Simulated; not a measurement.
Correlation energies from several functionals, in hartree. Species: Co4+ [Ar] 3d5; Lr2+ [Rn] 5f14 7s1; Au [Xe] 4f14 5d10 6s1; H 1s1. Calculated with a radial shooting solver on a logarithmic mesh with Libxc functionals: non-relativistic Kohn-Sham, PBE, spin-polarised, spherical densities, point nucleus. Every spin shell is full or empty, so the densities are truly spherical. Functionals are evaluated on that one density, not self-consistently.

functional	Co4+	Lr2+	Au	H
PW92	-2.0648	-11.006	-8.2048	-0.021956
PZ	-2.0524	-11.020	-8.2108	-0.022096
Chachiyo	-2.0254	-10.897	-8.1138	-0.021983
PBE	-1.0434	-6.6309	-4.8333	-0.0057073
PBEsol	-1.2005	-7.3770	-5.4097	-0.0076592
PW91	-1.1431	-7.0922	-5.1831	-0.0063223
AM05	-1.8978	-10.431	-7.7298	-0.019181
TPSS	-1.0478	-6.6258	-4.8301	0
revTPSS	-1.0641	-6.6707	-4.8715	0
SCAN	-1.0330	-6.6987	-4.8744	0

Time and hardware: 4 timed runs behind this needed 0.05 to 0.33 s of wall time each, on one thread (processor not recorded).
